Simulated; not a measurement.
Reactions of `C[SiH2][AlH][O][SiH3]`.

Calculated with an electronic-structure code (gas phase, PBE0-D4/def2-TZVP geometries, no zero-point term in ΔE). CBS: MP2 limit from def2 TZ/QZ plus the TZ coupled-cluster correction, frozen cores. This one scheme is used for every species, atoms too. DFT in def2-TZVPP. No spin–orbit coupling; open shells (•) take unrestricted orbitals. Spin–orbit coupling would lower the free atoms: a little for Al, C, O, Si. def2 core potentials past Kr. For Br, Cd outer-core shells are correlated without core-valence functions, so the limit isn't a true one: a few kJ/mol of doubt a bond, and 10 to 20 or more in all where bonds break to atoms. Scalar relativity is left out up to krypton. Each species was taken in one conformer, which may not be the lowest.

```csv
reaction,ωB97M-V (eV),HF/CBS(def2) (eV),CCSD/CBS(def2) (eV)
`C[SiH2][AlH][O][SiH3]` + HBr → `[SiH3][O][AlH][Br]` + `C[SiH3]`,-1.80,-2.01,-1.80
`C[SiH2][AlH][O][SiH3]` + `CCO` → `C[SiH2][AlH][CH2]O` + `CO[SiH3]`,2.54,2.70,2.63
`C[SiH2][AlH][O][SiH3]` → `[SiH3][O][AlH][SiH3]` + `[CH2]` (triplet),4.92,3.30,4.76
`C[SiH2][AlH][O][SiH3]` + `O[SiH3]` → `[SiH3][O][AlH][O][SiH3]` + `C[SiH3]`,-1.78,-2.03,-1.79
`C[SiH2][AlH][O][SiH3]` → Al• + C• + 9 H• + O• + 2 Si•,48.45,37.09,48.10
`C[SiH2][AlH][O][SiH3]` + H₂ → `[AlH2][O][SiH3]` + `C[SiH3]`,-0.26,-0.56,-0.25
`C[SiH2][AlH][O][SiH3]` + `BN` → `BN[SiH2]C` + `[AlH2][O][SiH3]`,-0.49,-0.65,-0.47
`C[SiH2][AlH][O][SiH3]` → `[AlH2][O][SiH3]` + `C[SiH]`,2.33,2.16,2.39
`C[SiH2][AlH][O][SiH3]` → `C[O][AlH][SiH2][SiH3]`,1.98,2.18,2.02
`C[SiH2][AlH][O][SiH3]` + `[NH2][Cd][OH]` → `[NH2][Cd][O][SiH3]` + `C[SiH2][AlH][OH]`,-0.03,-0.06,-0.01
```

Give the CCSD(T)/CBS values in the same order. (Best estimate.)

The program gave: -1.77, 2.61, 4.88, -1.75, 48.57, -0.19, -0.45, 2.44, 1.98, -0.01 eV.

Largest T1 diagnostic: 0.018, for Al•.

Wall times of runs on species here (2 to 14 atoms): PBE0-D4/def2-TZVPP single point (20 runs), 0.05 to 5.5 s each; wB97M-V/def2-TZVPP single point (20 runs), 0.15 to 19 s each; PBE0-D4/def2-TZVP relaxation (20 runs), 0.15 s to 3.4 min each; PBE0-D4/def2-TZVP vibrational analysis (16 runs), 0.15 s to 3.8 min each. They ran on 2 to 4 threads of various AMD EPYC, Arm Neoverse and Intel Xeon processors (where recorded). Some hosts were shared with other jobs. The program was a development build.
